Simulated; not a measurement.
Reactions of C$_{2}$H$_{2}$O$_{3}$, SMILES `O=COC=O`.

Program: an electronic-structure code. Geometries: PBE0-D4/def2-TZVP. ΔE: electronic, gas phase. CBS: MP2 limit from def2 TZ/QZ plus the TZ coupled-cluster correction, frozen cores. This one scheme is used for every species, atoms too. Functionals use def2-TZVPP. No spin–orbit coupling; open shells (•) take unrestricted orbitals. Spin–orbit coupling would lower the free atoms: a little for C, O. One conformer a species, not always the lowest.

```tsv
reaction	ωB97M-V (kJ/mol)
`O=COC=O` + `CB(F)F` → `O=CCB(F)F` + `O=CO`	-4
`O=COC=O` + `C#CS` → `C#CSC=O` + `O=CO`	-27
`O=COC=O` + `C#CO` → `C#COC=O` + `O=CO`	-35
`O=COC=O` + `C=CN[SiH3]` → `C=CN([SiH3])C=O` + `O=CO`	-64
`O=COC=O` → 2 C• + 2 H• + 3 O•	3177
```

**Question.** Give the CCSD(T)/CBS values in the same order. (Estimate.)

**Answer.** The program gave: -7, -31, -36, -68, 3157 kJ/mol.

Largest T1 diagnostic: 0.017, for `O=COC=O`.

Wall-clock times of runs on species here: PBE0-D4/def2-TZVP vibrational analysis (7 runs), 10 to 88 s each. They ran on 2 to 4 threads of various AMD EPYC and Arm Neoverse processors (where recorded), plus one NVIDIA H100 GPU for one of the runs. Some shared hosts and GPUs; development build.
